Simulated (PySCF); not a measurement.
PySCF input for C₃H₉NSi, SMILES C=CN(C)[SiH3], HF/def2-TZVP. Geometry: PBE0-D3(BJ)/def2-SVP. The values are those of a single conformer.

```python
import numpy as np
from pyscf import gto, scf, dft, lo
from pyscf.data import radii
from pyscf.prop.polarizability import rks as pol

mol = gto.M(
    atom='''
    C     1.71684814   -1.23179470    0.42524535
    C     1.30641360    0.04289449    0.32430593
    N     0.03200184    0.49155814    0.01866897
    C    -0.24665509    1.89172874    0.26193386
    Si   -1.21516937   -0.64011729   -0.47728529
    H     1.04184884   -2.08540288    0.31455580
    H     2.76739563   -1.44871584    0.61934673
    H     2.03474081    0.85017904    0.47448275
    H    -1.20313131    2.17567448   -0.19837153
    H    -0.30767065    2.13258424    1.33897334
    H     0.53638915    2.52958333   -0.18303390
    H    -0.71930711   -1.47824275   -1.60865374
    H    -1.64027743   -1.56006366    0.62474990
    H    -2.38126933    0.18816788   -0.89964897
    ''',
    basis='def2-TZVP',
    charge=0,
    spin=0,
    max_memory=1600,
    verbose=4,
)
mf = scf.RHF(mol).density_fit(auxbasis='def2-universal-jkfit')
mf.conv_tol = 1e-10
mf.max_cycle = 100
mf.kernel()
mf.analyze()

# [left out here: the lines that compute and print the populations, bond orders and multipoles]
```

Log of the run:

```
[...]
MO #172 energy= 3.63986595981432   occ= 0
MO #173 energy= 3.69215952236982   occ= 0
MO #174 energy= 3.71529946323466   occ= 0
MO #175 energy= 3.72456717021993   occ= 0
MO #176 energy= 3.8267339854468    occ= 0
MO #177 energy= 3.85218357965109   occ= 0
MO #178 energy= 3.86711404133063   occ= 0
MO #179 energy= 3.87827388207398   occ= 0
MO #180 energy= 3.94207172900636   occ= 0
MO #181 energy= 3.98492820677329   occ= 0
MO #182 energy= 4.0628565567038    occ= 0
MO #183 energy= 4.12162709157955   occ= 0
MO #184 energy= 4.20355781065602   occ= 0
MO #185 energy= 4.35095717755707   occ= 0
MO #186 energy= 4.40139953346192   occ= 0
MO #187 energy= 4.48848779271285   occ= 0
MO #188 energy= 4.52534823480926   occ= 0
MO #189 energy= 4.55503631531057   occ= 0
MO #190 energy= 4.6145993917377    occ= 0
MO #191 energy= 4.69757369986102   occ= 0
MO #192 energy= 4.73013567798943   occ= 0
MO #193 energy= 4.91097632257234   occ= 0
MO #194 energy= 4.97037810251555   occ= 0
MO #195 energy= 4.99774099961875   occ= 0
MO #196 energy= 5.15028427857832   occ= 0
MO #197 energy= 5.2614079038386    occ= 0
MO #198 energy= 5.32469847199223   occ= 0
MO #199 energy= 5.34931940180219   occ= 0
MO #200 energy= 5.47655243467808   occ= 0
MO #201 energy= 5.59654426249011   occ= 0
MO #202 energy= 5.60847967012729   occ= 0
MO #203 energy= 5.66988429263555   occ= 0
MO #204 energy= 5.95942806098665   occ= 0
MO #205 energy= 5.98647345672366   occ= 0
MO #206 energy= 6.07101170975973   occ= 0
MO #207 energy= 6.12093206039584   occ= 0
MO #208 energy= 6.75833473115315   occ= 0
MO #209 energy= 6.87321334162373   occ= 0
MO #210 energy= 7.26224215168375   occ= 0
MO #211 energy= 11.7301415071039   occ= 0
MO #212 energy= 23.2962754213274   occ= 0
MO #213 energy= 23.4761427509841   occ= 0
MO #214 energy= 23.8685302802644   occ= 0
MO #215 energy= 33.8620182211309   occ= 0
 ** Mulliken pop on meta-lowdin orthogonal AOs  **
 ** Mulliken pop  **
pop of  0 C 1s            1.99999
pop of  0 C 2s            1.00534
pop of  0 C 3s            0.00336
pop of  0 C 4s            0.00079
pop of  0 C 5s            0.00012
pop of  0 C 2px           1.10189
pop of  0 C 2py           1.04661
pop of  0 C 2pz           1.16167
pop of  0 C 3px           0.00337
pop of  0 C 3py           0.00584
pop of  0 C 3pz           0.01523
pop of  0 C 4px           0.00060
pop of  0 C 4py           0.00076
pop of  0 C 4pz           0.00051
pop of  0 C 3dxy          0.00266
pop of  0 C 3dyz          0.00177
pop of  0 C 3dz^2         0.00239
pop of  0 C 3dxz          0.00046
pop of  0 C 3dx2-y2       0.00247
pop of  0 C 4dxy          0.00042
pop of  0 C 4dyz          0.00007
pop of  0 C 4dz^2         0.00004
pop of  0 C 4dxz          0.00005
pop of  0 C 4dx2-y2       0.00039
pop of  0 C 4f-3          0.00039
pop of  0 C 4f-2          0.00005
pop of  0 C 4f-1          0.00034
pop of  0 C 4f+0          0.00032
pop of  0 C 4f+1          0.00033
pop of  0 C 4f+2          0.00010
pop of  0 C 4f+3          0.00085
pop of  1 C 1s            1.99999
pop of  1 C 2s            0.96329
pop of  1 C 3s            0.00391
pop of  1 C 4s            0.00050
pop of  1 C 5s            0.00018
pop of  1 C 2px           0.92689
pop of  1 C 2py           1.08403
pop of  1 C 2pz           0.93505
pop of  1 C 3px           0.00449
pop of  1 C 3py           0.00422
pop of  1 C 3pz           0.00401
pop of  1 C 4px           0.00051
pop of  1 C 4py           0.00065
pop of  1 C 4pz           0.00035
pop of  1 C 3dxy          0.00195
pop of  1 C 3dyz          0.00290
pop of  1 C 3dz^2         0.00318
pop of  1 C 3dxz          0.00376
pop of  1 C 3dx2-y2       0.00347
pop of  1 C 4dxy          0.00076
pop of  1 C 4dyz          0.00005
pop of  1 C 4dz^2         0.00008
pop of  1 C 4dxz          0.00015
pop of  1 C 4dx2-y2       0.00032
pop of  1 C 4f-3          0.00051
pop of  1 C 4f-2          0.00013
pop of  1 C 4f-1          0.00045
pop of  1 C 4f+0          0.00032
pop of  1 C 4f+1          0.00036
pop of  1 C 4f+2          0.00008
pop of  1 C 4f+3          0.00071
pop of  2 N 1s            1.99999
pop of  2 N 2s            1.25815
pop of  2 N 3s            0.00195
pop of  2 N 4s            0.00188
pop of  2 N 5s            0.00012
pop of  2 N 2px           1.26950
pop of  2 N 2py           1.22766
pop of  2 N 2pz           1.67464
pop of  2 N 3px           0.00244
pop of  2 N 3py           0.00209
pop of  2 N 3pz           0.01523
pop of  2 N 4px           0.00186
pop of  2 N 4py           0.00180
pop of  2 N 4pz           0.00116
pop of  2 N 3dxy          0.00214
pop of  2 N 3dyz          0.00068
pop of  2 N 3dz^2         0.00183
pop of  2 N 3dxz          0.00081
pop of  2 N 3dx2-y2       0.00097
pop of  2 N 4dxy          0.00033
pop of  2 N 4dyz          0.00016
pop of  2 N 4dz^2         0.00032
pop of  2 N 4dxz          0.00021
pop of  2 N 4dx2-y2       0.00039
pop of  2 N 4f-3          0.00044
pop of  2 N 4f-2          0.00020
pop of  2 N 4f-1          0.00029
pop of  2 N 4f+0          0.00044
pop of  2 N 4f+1          0.00036
pop of  2 N 4f+2          0.00010
pop of  2 N 4f+3          0.00020
pop of  3 C 1s            1.99999
pop of  3 C 2s            1.01554
pop of  3 C 3s            0.00239
pop of  3 C 4s            0.00121
pop of  3 C 5s            0.00006
pop of  3 C 2px           1.11223
pop of  3 C 2py           0.88613
pop of  3 C 2pz           1.10418
pop of  3 C 3px           0.00264
pop of  3 C 3py           0.00382
pop of  3 C 3pz           0.00326
pop of  3 C 4px           0.00037
pop of  3 C 4py           0.00048
pop of  3 C 4pz           0.00054
pop of  3 C 3dxy          0.00161
pop of  3 C 3dyz          0.00335
pop of  3 C 3dz^2         0.00302
pop of  3 C 3dxz          0.00166
pop of  3 C 3dx2-y2       0.00294
pop of  3 C 4dxy          0.00034
pop of  3 C 4dyz          0.00016
pop of  3 C 4dz^2         0.00016
pop of  3 C 4dxz          0.00013
pop of  3 C 4dx2-y2       0.00023
pop of  3 C 4f-3          0.00057
pop of  3 C 4f-2          0.00005
pop of  3 C 4f-1          0.00027
pop of  3 C 4f+0          0.00104
pop of  3 C 4f+1          0.00002
pop of  3 C 4f+2          0.00010
pop of  3 C 4f+3          0.00028
pop of  4 Si 1s           2.00000
pop of  4 Si 2s           1.99991
pop of  4 Si 3s           0.99221
pop of  4 Si 4s           0.00309
pop of  4 Si 5s           0.00006
pop of  4 Si 2px          1.99999
pop of  4 Si 2py          1.99999
pop of  4 Si 2pz          2.00000
pop of  4 Si 3px          0.64710
pop of  4 Si 3py          0.70732
pop of  4 Si 3pz          0.77385
pop of  4 Si 4px          0.00827
pop of  4 Si 4py          0.00855
pop of  4 Si 4pz          0.00976
pop of  4 Si 5px          0.00087
pop of  4 Si 5py          0.00070
pop of  4 Si 5pz          0.00079
pop of  4 Si 6px          0.00001
pop of  4 Si 6py          0.00001
pop of  4 Si 6pz          0.00001
pop of  4 Si 3dxy         0.01433
pop of  4 Si 3dyz         0.01840
pop of  4 Si 3dz^2        0.00804
pop of  4 Si 3dxz         0.01074
pop of  4 Si 3dx2-y2      0.00162
pop of  4 Si 4dxy         0.00281
pop of  4 Si 4dyz         0.00273
pop of  4 Si 4dz^2        0.00083
pop of  4 Si 4dxz         0.00125
pop of  4 Si 4dx2-y2      0.00131
pop of  4 Si 4f-3         0.00049
pop of  4 Si 4f-2         0.00129
pop of  4 Si 4f-1         0.00091
pop of  4 Si 4f+0         0.00022
pop of  4 Si 4f+1         0.00015
pop of  4 Si 4f+2         0.00023
pop of  4 Si 4f+3         0.00023
pop of  5 H 1s            0.89183
pop of  5 H 2s            0.00509
pop of  5 H 3s            0.00172
pop of  5 H 2px           0.00035
pop of  5 H 2py           0.00107
pop of  5 H 2pz           0.00026
pop of  6 H 1s            0.87849
pop of  6 H 2s            0.00545
pop of  6 H 3s            0.00194
pop of  6 H 2px           0.00113
pop of  6 H 2py           0.00017
pop of  6 H 2pz           0.00029
pop of  7 H 1s            0.88974
pop of  7 H 2s            0.00572
pop of  7 H 3s            0.00222
pop of  7 H 2px           0.00090
pop of  7 H 2py           0.00074
pop of  7 H 2pz           0.00018
pop of  8 H 1s            0.89040
pop of  8 H 2s            0.00460
pop of  8 H 3s            0.00192
pop of  8 H 2px           0.00105
pop of  8 H 2py           0.00022
pop of  8 H 2pz           0.00025
pop of  9 H 1s            0.90797
pop of  9 H 2s            0.00467
pop of  9 H 3s            0.00207
pop of  9 H 2px           0.00003
pop of  9 H 2py           0.00016
pop of  9 H 2pz           0.00147
pop of  10 H 1s           0.90187
pop of  10 H 2s           0.00458
pop of  10 H 3s           0.00198
pop of  10 H 2px          0.00076
pop of  10 H 2py          0.00054
pop of  10 H 2pz          0.00025
pop of  11 H 1s           1.13379
pop of  11 H 2s           0.00331
pop of  11 H 3s           0.00132
pop of  11 H 2px          0.00091
pop of  11 H 2py          0.00177
pop of  11 H 2pz          0.00324
pop of  12 H 1s           1.14601
pop of  12 H 2s           0.00321
pop of  12 H 3s           0.00176
pop of  12 H 2px          0.00050
pop of  12 H 2py          0.00219
pop of  12 H 2pz          0.00342
pop of  13 H 1s           1.13579
pop of  13 H 2s           0.00273
pop of  13 H 3s           0.00089
pop of  13 H 2px          0.00326
pop of  13 H 2py          0.00163
pop of  13 H 2pz          0.00051
 [note: PySCF takes these on meta-Lowdin orbitals]
 ** Mulliken atomic charges  **
charge of    0C =     -0.35919
charge of    1C =      0.05274
charge of    2N =     -0.46835
charge of    3C =     -0.14877
charge of    4Si =      0.78191
charge of    5H =      0.09967
charge of    6H =      0.11252
charge of    7H =      0.10051
charge of    8H =      0.10157
charge of    9H =      0.08363
charge of   10H =      0.09000
charge of   11H =     -0.14434
charge of   12H =     -0.15708
charge of   13H =     -0.14482
Dipole moment(X, Y, Z, Debye): -0.33154,  1.39510,  0.06230
Mulliken charges [-0.3687 -0.0056 -0.3107 -0.2279  0.3647  0.1274  0.1282  0.1132  0.1218
  0.1103  0.1106 -0.0454 -0.0565 -0.0614] spin [0. 0. 0. 0. 0. 0. 0. 0. 0. 0. 0. 0. 0. 0.]
lowdin charges [-0.2803 -0.2411 -0.0132 -0.2925  0.2969  0.1165  0.1189  0.138   0.1122
  0.1028  0.1069 -0.0515 -0.0595 -0.054 ] spin [0. 0. 0. 0. 0. 0. 0. 0. 0. 0. 0. 0. 0. 0.]
meta_lowdin charges [-0.3592  0.0527 -0.4683 -0.1488  0.7819  0.0997  0.1125  0.1005  0.1016
  0.0836  0.09   -0.1443 -0.1571 -0.1448] spin [0. 0. 0. 0. 0. 0. 0. 0. 0. 0. 0. 0. 0. 0.]
IAO charges [-0.4123  0.0367 -0.5545 -0.2172  0.9455  0.1256  0.1421  0.1299  0.1298
  0.11    0.1171 -0.18   -0.1942 -0.1784] spin [0. 0. 0. 0. 0. 0. 0. 0. 0. 0. 0. 0. 0. 0.]
bond order C1-C2: Mayer 1.882, Wiberg (Lowdin) 2.138
bond order C1-N3: Mayer 0.006, Wiberg (Lowdin) 0.199
bond order C2-N3: Mayer 1.066, Wiberg (Lowdin) 1.433
bond order C2-C4: Mayer 0.008, Wiberg (Lowdin) 0.190
bond order N3-C4: Mayer 0.917, Wiberg (Lowdin) 1.309
bond order C2-Si5: Mayer 0.005, Wiberg (Lowdin) 0.186
bond order N3-Si5: Mayer 1.052, Wiberg (Lowdin) 1.203
bond order C4-Si5: Mayer 0.012, Wiberg (Lowdin) 0.165
bond order C1-H6: Mayer 0.976, Wiberg (Lowdin) 0.888
bond order C2-H6: Mayer -0.010, Wiberg (Lowdin) 0.110
bond order C1-H7: Mayer 0.977, Wiberg (Lowdin) 0.895
bond order C2-H7: Mayer -0.005, Wiberg (Lowdin) 0.122
bond order C1-H8: Mayer 0.004, Wiberg (Lowdin) 0.107
bond order C2-H8: Mayer 0.969, Wiberg (Lowdin) 0.833
bond order C4-H9: Mayer 0.983, Wiberg (Lowdin) 0.916
bond order C4-H10: Mayer 0.983, Wiberg (Lowdin) 0.931
bond order C4-H11: Mayer 0.984, Wiberg (Lowdin) 0.921
bond order Si5-H12: Mayer 0.971, Wiberg (Lowdin) 0.956
bond order Si5-H13: Mayer 0.963, Wiberg (Lowdin) 0.962
bond order Si5-H14: Mayer 0.972, Wiberg (Lowdin) 0.949
dipole / D [-0.3315  1.3951  0.0623] traceless quadrupole (Buckingham) / D A [[ 0.7356  1.2128  1.0565]
 [ 1.2128  3.3774  0.9365]
 [ 1.0565  0.9365 -4.1129]]
ESP charges [-0.7165 -0.0874  0.0794 -0.4671  0.2994  0.2631  0.2453  0.184   0.1556
  0.1483  0.1289 -0.0786 -0.0779 -0.0764]
Isotropic polarizability 67.8683489756
Polarizability anisotropy 20.6241453188
```

The calculation finished and met its thresholds. Polarizabilities are in bohr³. The anisotropy in the log is formed from the diagonal elements of the tensor alone, so it depends on the axes; the off-diagonal elements here (xy −8.06, xz 4.12, yz −0.16 bohr³) make the full, rotation-invariant anisotropy larger.
